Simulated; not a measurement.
Name a neutral molecule of Al, C, Cl and H with LUMO energy (PBE/def2-TZVPP) between -2.65 and -2.35 eV and ideal-gas entropy at 298 K and 1 bar (rigid rotor, harmonic PBE0-D4/def2-TZVP) between 315 and 331 J/(mol·K) (PBE0-D4/def2-TZVP geometry).

`C=[CH][AlH][Cl]` (-2.52 eV, 322 J/(mol·K)). Other molecules can fit too; these were computed, each in one conformer that needn't be the lowest.

Wall-clock times of runs on this molecule (8 atoms): PBE0-D4/def2-TZVPP single point, 3.5 s; PBE0-D4/def2-TZVP vibrational analysis, 2.1 min. They ran on 2 threads (processor not recorded). The program was a development build.
